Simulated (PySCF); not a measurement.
Ag(CO)Cl, CAgClO (singlet state).
SMILES: `[O+]#[C-]->[Ag][Cl]`

Computed, not measured: TDDFT CAM-B3LYP/def2-SVPD, vertical, gas phase, core orbitals frozen in the response, def2 core potentials past Kr (PySCF 2.14.0, density-fitted response routines). Geometry: PBE0-D3(BJ)/def2-SVP; no solvent, vibrations or thermal averaging. Spin–orbit coupling is left out.

Computed states:

```csv
state,E (eV),f
S1,4.67,0.0000
S2,4.71,0.0000
S3,4.71,0.0000
S4,4.92,0.029
S5,4.92,0.029
S6,5.22,0.184
S7,6.13,0.047
S8,6.13,0.047
S9,6.56,0.0000
S10,6.56,0.0000
```

Broadening: Gaussians 0.3 eV wide at half height, area fixed by f = 4.319×10⁻⁹ ∫ε dν̃. The cross-section is σ = 3.8235×10⁻²¹ ε cm², given in Mb (10⁻¹⁸ cm²). The width is an assumption, not a result. The curve ends short of the highest state used, and states not computed would add to its high-energy end.

(1) Give the broadened spectrum and its maxima.

(2) On this curve, what absorbance would a 10⁻³ mol/L sample give at 248 nm over a 1 cm path?

(3) Does any computed singlet lie in the visible range?

(4) Coming from long wavelengths, where does ε first pass 100 L mol⁻¹ cm⁻¹?

Results:

(1) 
(E (eV), σ (Mb)): (4.22, 0.00), (4.30, 0.00), (4.38, 0.00), (4.45, 0.03), (4.53, 0.21), (4.60, 0.93), (4.68, 3.64), (4.75, 8.73), (4.83, 16.74), (4.90, 22.95), (4.98, 29.09), (5.05, 38.49), (5.13, 55.12), (5.20, 64.47), (5.28, 56.39), (5.35, 36.79), (5.43, 15.66), (5.50, 5.37), (5.58, 1.10), (5.65, 0.23), (5.73, 0.28), (5.81, 1.50), (5.88, 5.01), (5.96, 13.80)

Maxima: 238 nm (5.21 eV), ε about 17000, made up of S6 (98%) (ε in L mol⁻¹ cm⁻¹; maxima over ε = 5, shares over 10%). At its high-energy end, 5.96 eV, the curve is still rising (ε about 3600, from S7 and S8).

(2) 248 nm is 4.999 eV, where ε is about 8100 L mol⁻¹ cm⁻¹, so A = ε c l ≈ 8.1 (Beer–Lambert, with the gas-phase spectrum and the assumed width).

(3) No computed singlet lies in the visible range (380 to 750 nm); the lowest, at 265 nm, stands 1.41 eV above its violet end (3.26 eV).

(4) At about 272 nm (4.56 eV), 0.12 eV below S1.

On one thread of an Arm Neoverse V1, no GPU (shared host), this took 8.2 s wall.
